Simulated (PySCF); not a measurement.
Family: substituted closo-dodecaborates B12X12(2-). All species are isolated molecules in the gas phase. Each species was relaxed from one start; no search for lower structures was made at this level. In the def2 sets, heavy atoms carry core potentials.

The HOMO from two functionals at the same geometries (B3LYP-D3(BJ)/def2-SVP), both in PySCF: PBE-D3(BJ)/def2-SVPD and PBE0-D3(BJ)/def2-SVPD. 

```
species        PBE0-D3(BJ)/def2-SVPD (eV)
-------------  --------------------------
[B12Cl12]2-                         -1.81
[B12Br12]2-                         -1.94
[B12I12]2-                          -1.34
[B12(CN)12]2-                       -4.46
[B12(BO)12]2-                       -5.01
```

**Question.** What does PBE-D3(BJ)/def2-SVPD give for each?

**Answer.** 
- [B12Cl12]2-: -0.66
- [B12Br12]2-: -0.81
- [B12I12]2-: -0.27
- [B12(CN)12]2-: -3.29
- [B12(BO)12]2-: -3.61
Over these rows, drawn at random from the members with no instability flagged (it was tested for open shells, ions and some series alone), PBE minus PBE0-D3(BJ): mean +1.18 eV, from +1.07 eV to +1.40 eV.
